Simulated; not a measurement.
U68+, configuration [Ar] 3d6.

All-electron calculation, Dirac Kohn-Sham, LB94 model potential, spin-unpolarised, spherical densities, finite nucleus; open shells fill j = l - 1/2 first; Fermi nuclear charge, rms radius 5.8571 fm. Program: a radial shooting solver on a logarithmic mesh with Libxc functionals.

Energy parts (Ry):
part                    energy
kinetic             58788.5541
electron-nucleus  -110688.6979
Hartree              5895.3033
(The LB94 potential has no energy functional, so no total or exchange-correlation energy is given.)

Orbitals (lengths in bohr, moments of r in powers of bohr; <r^-3> diverges for s and p1/2):
\begin{tabular}{lrrrrrr}
orbital & occ. & eigenvalue (Ry) & <r^2> & <1/r> & <r^-3> & <r> \\ \hline
1s1/2 & 2 & -8896.129 & 0.0002613 & 122.6 & - & 0.01364 \\
2s1/2 & 2 & -1955.803 & 0.003812 & 31.14 & - & 0.05622 \\
2p1/2 & 2 & -1904.300 & 0.002618 & 31.15 & - & 0.04545 \\
2p3/2 & 4 & -1618.501 & 0.003755 & 22.94 & 35910 & 0.05555 \\
3s1/2 & 2 & -733.4193 & 0.02326 & 11.76 & - & 0.1423 \\
3p1/2 & 2 & -711.4683 & 0.02067 & 11.70 & - & 0.1329 \\
3p3/2 & 4 & -640.0476 & 0.02584 & 9.492 & 9751 & 0.1493 \\
3d3/2 & 4 & -607.4930 & 0.01894 & 9.380 & 1765 & 0.1276 \\
3d5/2 & 2 & -592.3783 & 0.02029 & 8.935 & 1360 & 0.1325 \\
4s1/2 & 0 & -378.3948 & 0.08479 & 5.927 & - & 0.2739 \\
4p1/2 & 0 & -368.9424 & 0.08126 & 5.875 & - & 0.2670 \\
4p3/2 & 0 & -341.9905 & 0.09502 & 5.059 & 3833 & 0.2891 \\
\end{tabular}

The highest occupied level is 3d5/2 at -8059.7 eV. For comparison, the ionisation energy in NIST's Atomic Spectra Database is 8090 eV (theoretical). In exact Kohn-Sham theory the highest level is minus the ionisation energy; the functional's error, spin-orbit coupling or QED terms that a run lacks, the filling of open shells and the uncertainty of a tabulated value can all part the two. The electron density at the nucleus is 6.088e+06 e/bohr^3. Summed over all electrons, <r^2> = 0.3360 bohr^2, which gives a Langevin (diamagnetic) susceptibility term of -0.266 x 10^-6 cm^3/mol.

Beside tabulated values, note that spin-unpolarised runs miss the spin-polarisation part of the exchange energy of open shells.

Time and hardware: the calculation behind this needed 0.16 s on one thread (processor not recorded).
